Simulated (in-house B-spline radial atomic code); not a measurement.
Whole-atom quantities along the 32-electron series, configuration [Ar] 3d10 4s2 4p2. Computed with an all-electron radial atomic-structure program (B-spline basis): non-relativistic Hartree-Fock, average of the configuration, point nuclei.

For ions that NIST doesn't list, the configuration is carried over from the isoelectronic series.

This level leaves out relativity, spin-orbit splitting included, which matters for heavy ions.

```tsv
ion	Z	E/Z² (Eh)	Σ<r²> (bohr²)	n(0)/Z³ (bohr⁻³)	Lamb diamagnetic shielding (ppm)	repulsion over attraction
Bh75+	107	-2.7394	0.65816	0.72678	11094.3	0.06205
Hs76+	108	-2.7428	0.64393	0.72698	11205.3	0.061509
Mt77+	109	-2.7461	0.63016	0.72717	11316.3	0.060978
Ds78+	110	-2.7493	0.61683	0.72736	11427.2	0.060455
Rg79+	111	-2.7525	0.60392	0.72755	11538.2	0.059942
Cn80+	112	-2.7556	0.59141	0.72773	11649.1	0.059436
Fl82+	114	-2.7618	0.56754	0.72809	11871	0.058451
Mc83+	115	-2.7647	0.55615	0.72827	11982	0.05797
Lv84+	116	-2.7677	0.54509	0.72844	12092.9	0.057497
Ts85+	117	-2.7706	0.53437	0.72861	12203.9	0.057032
Og86+	118	-2.7734	0.52395	0.72878	12314.8	0.056574
```

(1) With what power of Z does the column «Σ<r²> (bohr²)» change over this range?

## Answers

(1) A fit of the logarithm of its size against log Z from Z = 107 to 118 has slope -2.33. Unscreened non-relativistic hydrogenic orbitals would give -2.

Time and hardware: 11 timed runs behind this needed 0.04 to 0.14 s of wall time each (median 0.06 s), on one thread (processor not recorded).
